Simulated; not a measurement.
Reactions of `O[SiH2][AlH][SiH3]`.

Program: an electronic-structure code. Geometries: PBE0-D4/def2-TZVP. ΔE: electronic, gas phase. CCSD(T)/CBS adds triple-zeta CCSD(T) − MP2 to the extrapolated MP2 energy (def2 sets, frozen cores). This one scheme is used for every species. Functionals use def2-TZVPP. def2 core potentials past Kr. For Ge, Sn, Te outer-core shells are correlated without core-valence functions, which leaves a few kJ/mol of doubt a bond. Scalar relativity is left out up to krypton. Each species was taken in one conformer, which may not be the lowest. Close contacts that the SMILES don't draw, and that count in the energies: H···Al 2.01 Å in `[AlH2][S][AlH][SiH3]`.

| reaction | CCSD(T)/CBS(def2) (kcal/mol) |
| --- | --- |
| `O[SiH2][AlH][SiH3]` + `S[CH2][GeH3]` → `[SiH3]S[CH2][GeH3]` + `O[SiH2][AlH2]` | -11.6 |
| `O[SiH2][AlH][SiH3]` + `O[SiH2][TeH]` → `[OH][AlH][SiH2]O` + `[SiH3][SiH2][TeH]` | -11.7 |
| `O[SiH2][AlH][SiH3]` + `B[S][AlH2]` → `[AlH2][S][AlH][SiH3]` + `B[SiH2]O` | ? |
| `O[SiH2][AlH][SiH3]` + `BCBCl` → `BC([SiH3])BCl` + `O[SiH2][AlH2]` | -5.2 |
| `O[SiH2][AlH][SiH3]` + `CBF` → `CB(F)[SiH2]O` + `[AlH2][SiH3]` | 7.0 |
| `O[SiH2][AlH][SiH3]` + `O[SiH2]S` → `[SiH3][AlH][SH]` + `O[SiH2][SiH2]O` | -11.8 |
| `O[SiH2][AlH][SiH3]` + `[NH2][Sn]([F])([F])[F]` → `[F][Sn]([F])([F])[SiH3]` + `[NH2][AlH][SiH2]O` | ? |
| `O[SiH2][AlH][SiH3]` + CH₃SH → `CS[SiH2]O` + `[AlH2][SiH3]` | ? |
| `O[SiH2][AlH][SiH3]` + `C=N[SiH](C)Cl` → `C=N[SiH2][AlH][SiH3]` + `C[SiH](O)Cl` | -2.2 |
| `O[SiH2][AlH][SiH3]` + `C=C[SiH2]Cl` → `[SiH3]/C=C\[SiH2]Cl` + `O[SiH2][AlH2]` | 4.6 |

Fill in the missing values. (An estimate is asked.)

Computed: `O[SiH2][AlH][SiH3]` + `B[S][AlH2]` → `[AlH2][S][AlH][SiH3]` + `B[SiH2]O`: -7.8 kcal/mol; `O[SiH2][AlH][SiH3]` + `[NH2][Sn]([F])([F])[F]` → `[F][Sn]([F])([F])[SiH3]` + `[NH2][AlH][SiH2]O`: -33.2 kcal/mol; `O[SiH2][AlH][SiH3]` + CH₃SH → `CS[SiH2]O` + `[AlH2][SiH3]`: -18.4 kcal/mol.

Largest T1 diagnostic: 0.015, for `[F][Sn]([F])([F])[SiH3]`.

Wall times of runs on species here (6 to 13 atoms): PBE0-D4/def2-TZVPP single point (28 runs), 0.35 to 8.5 s each; PBE0-D4/def2-TZVP relaxation (28 runs), 2.7 s to 4 min each; CCSD(T)/def2-TZVPP single point (28 runs), 1.4 s to 10 min each; PBE0-D4/def2-TZVP vibrational analysis (22 runs), 7.5 s to 4.4 min each. They ran on 2 to 4 threads of various AMD EPYC, Arm Neoverse and Intel Xeon processors (where recorded). Some hosts were shared, and the program was a development build.
